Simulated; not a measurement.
Task: Species: Po. Configuration: [Hg] 6p4. Method: scalar-relativistic Kohn-Sham, PBE, spin-unpolarised, spherical densities, finite nucleus; Fermi nuclear charge, rms radius 5.5628 fm; computed with a radial shooting solver on a logarithmic mesh with Libxc functionals. Some entries of the table are withheld. Estimate them.

| orbital | occ. | eigenvalue (eV) | <r^2> (bohr^2) | <1/r> (bohr^-1) |
|---|---|---|---|---|
| 1s | 2 | -93210.57 | 0.0003356 | 105.2 |
| 2s | 2 | -16824.51 | 0.005075 | 24.73 |
| 2p | 6 | -14357.62 | 0.004359 | (1) |
| 3s | 2 | -4083.474 | 0.03258 | 9.161 |
| 3p | 6 | -3380.756 | 0.03395 | 8.241 |
| 3d | 10 | -2684.245 | 0.02815 | 7.718 |
| 4s | 2 | -949.6460 | 0.1545 | 3.958 |
| 4p | 6 | -719.3334 | 0.1775 | 3.546 |
| 4d | 10 | -458.9615 | (2) | 3.193 |
| 4f | 14 | -173.1537 | 0.2190 | 2.814 |
| 5s | 2 | -171.7484 | 0.7335 | 1.692 |
| 5p | 6 | -106.2005 | 0.9545 | 1.454 |
| 5d | 10 | -33.2372 | 1.591 | 1.118 |
| 6s | 2 | -16.8914 | (3) | 0.6261 |
| 6p | 4 | -5.6238 | 9.205 | 0.4508 |

Result: 
(1) 2p <1/r> (bohr^-1): 21.54
(2) 4d <r^2> (bohr^2): 0.1979
(3) 6s <r^2> (bohr^2): 4.778

The calculation behind this took 0.21 s on one thread (processor not recorded).
